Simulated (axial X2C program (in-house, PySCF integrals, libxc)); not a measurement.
## BeAt: from Re and ωe to a spectrum

A bond curve at the TPSSh level, with spin–orbit coupling, was computed with an in-house relativistic program for diatomic molecules (basis At dyall-cv3z [12s14p10d5f1g], Be dyall-cv3z [8s8p3d1f] (cores contracted in-house)) for the state Ω = 1/2 (⟨Sz⟩ = 0.48, ⟨Lz⟩ = 0.02 at TPSSh). Its fit gives Re = 2.3096 Å, ωe = 515.8 cm⁻¹, ωexe = 3.22 cm⁻¹ and αe = 3.188e-03 cm⁻¹; the masses are 209.9871 and 9.0122 u. Two-component means X2C with spin–orbit coupling and atomic mean-field Coulomb and Gaunt terms.

**Question.** Find the reduced mass, Be and the force constant.

**Answer.** From the TPSSh values: μ = 8.6413 u. Be = 16.8576/(μ Re²) = 0.3657 cm⁻¹. k = 5.8918×10⁻⁷ μ ωe² = 1.35 mdyn/Å.

**Question.** A Morse curve ties αe to the other constants (Pekeris). How well does that hold?

**Answer.** αe(Morse) = 6Be²/ωe × (√(ωexe/Be) − 1) = 3.061e-03 cm⁻¹; the TPSSh curve gives 3.188e-03 cm⁻¹, a ratio of 0.96.

**Question.** Estimate De from a Morse curve and compare with the computed well depth of 1.828 eV to At + Be.

**Answer.** De(Morse) = ωe²/(4ωexe) = 2.561 eV against 1.828 eV computed, a ratio of 1.40. The extrapolation overshoots: the well softens faster than a Morse curve, or the lowest atomic limit lies below the one to which the curve heads.

**Question.** Estimate the centrifugal constant by the Kratzer relation.

**Answer.** D = 4Be³/ωe² = 7.35e-07 cm⁻¹.

**Question.** Where do the fundamental and the first overtone lie?

**Answer.** ν(1←0) = ωe − 2ωexe = 509.4 cm⁻¹; ν(2←0) = 2ωe − 6ωexe = 1012.3 cm⁻¹.

Occupations by symmetry block were frozen at the best pattern of an incomplete PBE0 search. Dissociation energies refer to the lowest single-determinant-based atoms at the same level and basis. Density functionals use the spin component along the axis (collinear). Without a current term, density functionals place determinants with orbital angular momentum somewhat too high.

Time and hardware: the run behind this (2 atoms in its input) took 23 s (wall time) on one thread of Arm Neoverse V1. The host was shared, so the time is rough.
